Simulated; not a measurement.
Calculated with an electronic-structure code (gas phase, PBE0-D4/def2-TZVP geometries, no zero-point term in ΔE). CBS: MP2 limit from def2 TZ/QZ plus the TZ coupled-cluster correction, frozen cores. This one scheme is used for every species, atoms too. DFT in def2-TZVPP. HSE06 is defined as in plane-wave codes. No spin–orbit coupling; open shells (•) take unrestricted orbitals. Spin–orbit coupling would lower the free atoms: a little for C, O, Si.

`O=C1CC[SiH2]1` → 3 C• + 6 H• + O• + Si•  (atomization)

| level | ΔE (kJ/mol) | difference from CCSD(T)/CBS |
| --- | --- | --- |
| r2SCANh-D4 | 4331.7 | -4.4 |
| CAM-B3LYP-D4 | 4354.7 | 18.6 |
| PBE | 4436.9 | 100.8 |
| BLYP | 4290.6 | -45.5 |
| HSE06 | 4356.2 | 20.1 |
| BHLYP | 4173.2 | -162.9 |
| CCSD/def2-SVP | 4072.1 | -264.0 |
| HF/def2-TZVPP | 3140.5 | -1195.6 |
| HF/def2-QZVPP | 3146.2 | -1189.9 |
| CCSD/CBS(def2) | 4263.2 | -72.9 |
| CCSD(T)/CBS | 4336.1 | 0 |

Largest T1 diagnostic among the species: 0.015.

At CCSD(T), def2-SVP lies −210.7 kJ/mol from the extrapolated value and def2-TZVPP −110.0 kJ/mol: correlation converges slowly with the basis, and small sets miss more of it in the bonded molecule than in its fragments. From BLYP to BHLYP (50 % exact exchange), in def2-TZVPP and without D4, ΔE moves by −117.4 kJ/mol: exact exchange takes away binding that semilocal exchange gives to molecules. In def2-TZVPP, CCSD(T) changes the Hartree–Fock value by +1085.6 kJ/mol (the triples alone add +72.8 kJ/mol) and MP2 changes it by +1165.5 kJ/mol; breaking electron pairs costs correlation energy, which Hartree–Fock lacks.

For atomizations the MP2-based limit and the directly extrapolated one differ by several kJ/mol either way, and by 10 to 25 for some Ge, Se and Sn compounds, so smaller differences from it don't rank the levels.

Wall-clock times of runs on species here (11 atoms): PBE0-D4/def2-TZVPP single point, 1.9 s; r2SCANh-D4/def2-TZVPP single point, 2.5 s; B3LYP-D4/def2-TZVPP single point, 2.6 s; MP2/def2-QZVPP single point, 18 s; PBE0-D4/def2-TZVP relaxation, 22 s; PBE0-D4/def2-TZVP vibrational analysis, 2.2 min. They ran on 4 threads of virtual AMD Turin. The hosts were shared, and the program was a development build.
